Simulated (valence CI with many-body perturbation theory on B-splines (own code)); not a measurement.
# E1 transitions of Ds XCVIII

Computed by relativistic CI+MBPT: three valence electrons over a frozen Dirac-Fock core [Ne], radial functions for each j: 11 s, 11 p, 9 d, 7 f, 5 g, 2 h, 1 i, with the one-electron correlation potential Σ1 (screened to all orders), the two-electron term Σ2, the three-electron term Σ3, Breit, model QED; selected single and double excitations, second order for the rest (own B-spline code, finite nucleus).

No measured spectrum was set against this ion. As an estimate, large intervals hold to a few tenths of a per cent, small ones and those within an open d or f shell to about a per cent.

Lines 151 to 200 of 243 in falling wavelength, among levels below 7271.2 eV, chosen from the strongest by gf and those to the six lowest levels. Wavelengths and rates use the calculated energies. Electric multipoles are in the length gauge, E1 and E2 with the static RPA response of the core. Weak lines are less certain than strong ones. Lines between different terms over intervals too small for the method are left out, as are lines whose strength nearly cancels. The highest levels of a list are the least certain.

Levels are named by their leading jj configuration (3d3/2^4 stands for four electrons in 3d with j = 3/2), which in mixed levels can hold well under half, so a name can repeat and another be missing. Letters in brackets count levels of one name in rising energy.

| λ vac (Å) | Upper | Lower | A (s⁻¹) | S (a.u.) with core polarisation | S without |
| --- | --- | --- | --- | --- | --- |
| 4.003 | (3p1/2 3p3/2^2) J=3/2 | (3s 3p1/2 3p3/2) J=3/2 [a] | 1.45e+13 | 1.84e-03 | 1.86e-03 |
| 4.001 | (3s 3p3/2 3d3/2) J=3/2 [b] | (3s 3p1/2 3p3/2) J=1/2 | 9.02e+13 | 1.14e-02 | 1.15e-02 |
| 4.001 | (3p1/2 3p3/2 3d3/2) J=5/2 [b] | (3s 3p1/2 3d3/2) J=5/2 | 5.45e+13 | 1.03e-02 | 1.04e-02 |
| 3.997 | (3p1/2 3p3/2 3d3/2) J=1/2 [b] | (3p1/2^2 3p3/2) J=3/2 | 8.01e+13 | 5.05e-03 | 5.11e-03 |
| 3.994 | (3s 3p3/2 3d3/2) J=5/2 [b] | (3s 3p1/2 3p3/2) J=5/2 | 1.15e+14 | 2.18e-02 | 2.20e-02 |
| 3.993 | (3s 3p1/2 3d3/2) J=1/2 | (3s 3p1/2^2) J=1/2 | 1.22e+14 | 7.66e-03 | 7.74e-03 |
| 3.989 | (3s 3d3/2 3d5/2) J=5/2 [b] | (3s 3p1/2 3d5/2) J=3/2 | 6.48e+13 | 1.22e-02 | 1.23e-02 |
| 3.989 | (3p1/2 3d3/2^2) J=1/2 | (3p1/2^2 3d3/2) J=3/2 | 9.29e+13 | 5.82e-03 | 5.89e-03 |
| 3.988 | (3s 3d3/2 3d5/2) J=5/2 [a] | (3s 3p1/2 3d5/2) J=5/2 [a] | 9.13e+13 | 1.72e-02 | 1.73e-02 |
| 3.987 | (3s 3d3/2^2) J=1/2 | (3s 3p1/2 3d3/2) J=3/2 [b] | 1.61e+14 | 1.01e-02 | 1.02e-02 |
| 3.985 | (3s 3d3/2 3d5/2) J=7/2 [b] | (3s 3p1/2 3d5/2) J=5/2 [b] | 1.32e+14 | 3.29e-02 | 3.32e-02 |
| 3.984 | (3p1/2 3d3/2^2) J=3/2 | (3p1/2^2 3d3/2) J=3/2 | 1.83e+14 | 2.28e-02 | 2.31e-02 |
| 3.984 | (3s 3d3/2 3d5/2) J=5/2 [b] | (3s 3p1/2 3d5/2) J=5/2 [b] | 9.25e+13 | 1.73e-02 | 1.75e-02 |
| 3.981 | (3s 3p3/2 3d3/2) J=1/2 [a] | (3s 3p1/2 3p3/2) J=3/2 [a] | 9.21e+13 | 5.74e-03 | 5.80e-03 |
| 3.978 | (3s 3d3/2 3d5/2) J=9/2 | (3s 3p1/2 3d5/2) J=7/2 | 1.67e+14 | 5.19e-02 | 5.25e-02 |
| 3.975 | (3s 3p3/2 3d3/2) J=3/2 [a] | (3s 3p1/2 3p3/2) J=3/2 [a] | 1.75e+14 | 2.17e-02 | 2.19e-02 |
| 3.975 | (3p1/2 3p3/2 3d5/2) J=3/2 [b] | (3s 3p1/2 3d5/2) J=5/2 [a] | 1.67e+13 | 2.07e-03 | 2.09e-03 |
| 3.973 | (3s 3d3/2 3d5/2) J=3/2 [a] | (3s 3p1/2 3d5/2) J=5/2 [a] | 9.41e+13 | 1.17e-02 | 1.18e-02 |
| 3.971 | (3s 3d3/2 3d5/2) J=7/2 [a] | (3s 3p1/2 3d5/2) J=5/2 [a] | 2.95e+13 | 7.30e-03 | 7.39e-03 |
| 3.971 | (3s 3d3/2 3d5/2) J=3/2 [b] | (3s 3p1/2 3d5/2) J=3/2 | 1.16e+14 | 1.43e-02 | 1.44e-02 |
| 3.966 | (3s 3d3/2 3d5/2) J=3/2 [b] | (3s 3p1/2 3d5/2) J=5/2 [b] | 6.88e+13 | 8.48e-03 | 8.57e-03 |
| 3.966 | (3s 3p3/2 3d3/2) J=3/2 [b] | (3s 3p1/2 3p3/2) J=3/2 [b] | 1.32e+14 | 1.63e-02 | 1.65e-02 |
| 3.964 | (3s 3d3/2^2) J=3/2 | (3s 3p1/2 3d3/2) J=3/2 [a] | 1.14e+14 | 1.41e-02 | 1.42e-02 |
| 3.962 | (3p1/2 3p3/2^2) J=1/2 | (3s 3p1/2 3p3/2) J=3/2 [a] | 8.83e+09 | 5.42e-07 | 5.68e-07 |
| 3.962 | (3s 3d3/2 3d5/2) J=7/2 [b] | (3s 3p1/2 3d5/2) J=7/2 | 2.80e+13 | 6.88e-03 | 6.96e-03 |
| 3.961 | (3s 3d3/2 3d5/2) J=5/2 [b] | (3s 3p1/2 3d5/2) J=7/2 | 1.06e+13 | 1.96e-03 | 1.98e-03 |
| 3.961 | (3p1/2 3p3/2 3d3/2) J=3/2 [b] | (3p1/2^2 3p3/2) J=3/2 | 1.15e+14 | 1.41e-02 | 1.42e-02 |
| 3.960 | (3s 3p1/2 3d3/2) J=3/2 [b] | (3s 3p1/2^2) J=1/2 | 2.30e+14 | 2.81e-02 | 2.85e-02 |
| 3.959 | (3s 3p3/2 3d3/2) J=1/2 [b] | (3s 3p1/2 3p3/2) J=1/2 | 1.50e+14 | 9.18e-03 | 9.28e-03 |
| 3.957 | (3s^2 3d3/2) J=3/2 | (3s^2 3p1/2) J=1/2 | 2.32e+14 | 2.84e-02 | 2.87e-02 |
| 3.954 | (3s 3p3/2 3d3/2) J=5/2 [b] | (3s 3p1/2 3p3/2) J=3/2 [a] | 2.07e+13 | 3.78e-03 | 3.83e-03 |
| 3.954 | (3s 3d3/2^2) J=1/2 | (3s 3p1/2 3d3/2) J=1/2 | 1.46e+14 | 8.94e-03 | 9.03e-03 |
| 3.953 | (3s 3d3/2 3d5/2) J=1/2 | (3s 3p1/2 3d5/2) J=3/2 | 1.96e+14 | 1.19e-02 | 1.21e-02 |
| 3.944 | (3s 3p3/2 3d3/2) J=5/2 [c] | (3s 3p1/2 3p3/2) J=3/2 [b] | 2.22e+13 | 4.03e-03 | 4.08e-03 |
| 3.937 | (3s 3p3/2 3d3/2) J=3/2 [b] | (3s 3p1/2 3p3/2) J=5/2 | 7.88e+09 | 9.50e-07 | 9.47e-07 |
| 3.932 | (3s 3d3/2^2) J=5/2 | (3p1/2^2 3p3/2) J=3/2 | 7.64e+12 | 1.37e-03 | 1.39e-03 |
| 3.927 | (3s 3d3/2 3d5/2) J=5/2 [b] | (3s 3p1/2 3d5/2) J=5/2 [a] | 1.66e+13 | 2.97e-03 | 3.01e-03 |
| 3.926 | (3s 3d3/2^2) J=5/2 | (3s 3p1/2 3d3/2) J=5/2 | 8.03e+13 | 1.44e-02 | 1.46e-02 |
| 3.924 | (3s 3p3/2 3d3/2) J=1/2 [b] | (3s 3p1/2 3p3/2) J=3/2 [b] | 1.45e+12 | 8.63e-05 | 8.74e-05 |
| 3.916 | (3s 3p3/2 3d3/2) J=5/2 [c] | (3s 3p1/2 3p3/2) J=5/2 | 3.93e+13 | 6.99e-03 | 7.07e-03 |
| 3.912 | (3p1/2 3p3/2 3d3/2) J=3/2 [b] | (3s 3p1/2 3d3/2) J=3/2 [a] | 2.11e+13 | 2.49e-03 | 2.52e-03 |
| 3.898 | (3s 3p3/2 3d3/2) J=3/2 [b] | (3s 3p1/2 3p3/2) J=3/2 [a] | 6.18e+12 | 7.22e-04 | 7.30e-04 |
| 3.883 | (3s 3d3/2^2) J=5/2 | (3s 3p1/2 3d3/2) J=3/2 [a] | 4.49e+12 | 7.80e-04 | 7.88e-04 |
| 3.877 | (3s 3p3/2 3d3/2) J=5/2 [c] | (3s 3p1/2 3p3/2) J=3/2 [a] | 2.04e+12 | 3.52e-04 | 3.55e-04 |
| 3.857 | (3s 3p3/2 3d3/2) J=1/2 [b] | (3s 3p1/2 3p3/2) J=3/2 [a] | 1.07e+11 | 6.08e-06 | 6.14e-06 |
| 3.477 | (3s 3p3/2 3d5/2) J=5/2 [a] | (3s 3p1/2 3p3/2) J=3/2 [b] | 2.84e+11 | 3.54e-05 | 3.58e-05 |
| 3.456 | (3s 3p3/2 3d5/2) J=3/2 [a] | (3s 3p1/2 3p3/2) J=3/2 [b] | 5.81e+11 | 4.73e-05 | 4.79e-05 |
| 3.455 | (3s 3p3/2 3d5/2) J=5/2 [a] | (3s 3p1/2 3p3/2) J=5/2 | 8.00e+11 | 9.77e-05 | 9.87e-05 |
| 3.443 | (3s 3p3/2 3d5/2) J=7/2 [a] | (3s 3p1/2 3p3/2) J=5/2 | 4.78e+11 | 7.71e-05 | 7.80e-05 |
| 3.435 | (3s 3p1/2 3d5/2) J=3/2 | (3s 3p1/2^2) J=1/2 | 2.05e+12 | 1.64e-04 | 1.66e-04 |

Run time: the calculation behind this took 83 s of wall time on one thread of Arm Neoverse V2. The host was shared with other jobs, which can slow a run.
